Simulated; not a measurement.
Reactions of `CCCCO`.

Computed with an electronic-structure code on PBE0-D4/def2-TZVP structures; ΔE is electronic, products minus reactants. CCSD(T)/CBS is the MP2 limit (def2-TZVPP, def2-QZVPP) plus CCSD(T) − MP2 in def2-TZVPP, frozen cores. This one scheme is used for every species. Functionals use def2-TZVPP. For As, Br outer-core shells are correlated without core-valence functions, which leaves a few kJ/mol of doubt a bond. Scalar relativity is left out up to krypton. One conformer a species, not always the lowest.

```
                                       reaction  B2PLYP (eV)  r2SCAN-D4 (eV)  ωB97M-V (eV)  CCSD(T)/CBS(def2) (eV)
          `CCCCO` + `FBF` → `CCB(F)F` + ethanol        -0.49           -0.54         -0.50                   -0.45
  `CCCCO` + `S[SiH2]S` → `OCS[SiH2]S` + propane         0.01           -0.06          0.01                    0.02
        `CCCCO` + arsine → `OC[AsH2]` + propane         0.06            0.07          0.10                    0.09
                  `CCCCO` + H–F → `CCCCF` + H₂O        -0.12           -0.14         -0.12                   -0.07
      `CCCCO` + silanol → `OCCO[SiH3]` + ethane         0.32            0.32          0.33                    0.39
`CCCCO` + `C[SiH](S)S` → `CS[SiH](C)S` + `CCCO`         0.11            0.09          0.10                    0.11
            `CCCCO` + `CNN` → `CN(C)N` + `CCCO`         0.09            0.07          0.10                    0.11
                 `CCCCO` + HBr → `CCCCBr` + H₂O        -0.37           -0.37         -0.36                   -0.45
                  `CCCCO` + H₂S → `OCCCS` + CH₄         0.01            0.00          0.02                    0.03
             `CCCCO` + CH₃NH₂ → `CCCNC` + CH₃OH         0.34            0.34          0.34                    0.35
```

Largest T1 diagnostic: 0.013, for `FBF`.

Wall times of runs on species here (2 to 16 atoms): PBE0-D4/def2-TZVPP single point (28 runs), 0.15 to 7 s each on 2 to 4 threads, plus one NVIDIA H100 GPU for one of the runs; PBE0-D4/def2-TZVP vibrational analysis (24 runs), 0.8 s to 4 min each on 2 to 4 threads, plus one NVIDIA H100 GPU for one of the runs. They ran on various AMD EPYC, Arm Neoverse and Intel Xeon processors (where recorded). Some hosts and some GPUs were shared, and the program was a development build.
